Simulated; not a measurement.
Np90+, 3 electrons, occupied as [He] 2s1. Method: scalar-relativistic Kohn-Sham, PBEsol, spin-polarised, spherical densities, finite nucleus; open shells are filled with parallel spins first (spin-orbit coupling, left out, can overturn this in heavy ions); Fermi nuclear charge, rms radius 5.7436 fm; computed with a radial shooting solver on a logarithmic mesh with Libxc functionals.

Normalised radial functions P(r) = r R(r), r in bohr:

| r | 1s up | 2s up |
|---|---|---|
| 0.001499 | 4.0287 | 1.5997 |
| 0.001802 | 4.4868 | 1.7680 |
| 0.002165 | 4.9683 | 1.9386 |
| 0.002603 | 5.4637 | 2.1050 |
| 0.003129 | 5.9593 | 2.2580 |
| 0.003791 | 6.4560 | 2.3899 |
| 0.004557 | 6.8865 | 2.4728 |
| 0.005477 | 7.2413 | 2.4925 |
| 0.006584 | 7.4846 | 2.4247 |
| 0.007914 | 7.5780 | 2.2424 |
| 0.009589 | 7.4757 | 1.9009 |
| 0.01153 | 7.1566 | 1.4048 |
| 0.01385 | 6.6084 | 0.7309 |
| 0.01665 | 5.8433 | -0.1134 |
| 0.02018 | 4.8609 | -1.1366 |
| 0.02426 | 3.8212 | -2.1770 |
| 0.02916 | 2.7847 | -3.1616 |
| 0.03505 | 1.8529 | -3.9496 |
| 0.04212 | 1.1051 | -4.3990 |
| 0.05104 | 0.5599 | -4.3985 |
| 0.06135 | 0.2480 | -3.9365 |
| 0.07375 | 0.0907 | -3.1280 |
| 0.08864 | 0.0264 | -2.1716 |
| 0.1066 | 0.0058 | -1.2891 |
| 0.1291 | 0.0008 | -0.6143 |
| 0.1552 | 0.0001 | -0.2412 |
| 0.1865 | 0.0000 | -0.0729 |

1s up: eigenvalue -132157 eV, 0 radial nodes, <r> = 0.0134 bohr, 90 % of the charge inside 0.0248 bohr. 2s up: eigenvalue -33636 eV, 1 radial node at r = 0.0163 bohr, <r> = 0.0543 bohr, 90 % of the charge inside 0.0845 bohr.

Time and hardware: the run behind this needed 0.05 s on one thread (processor not recorded).
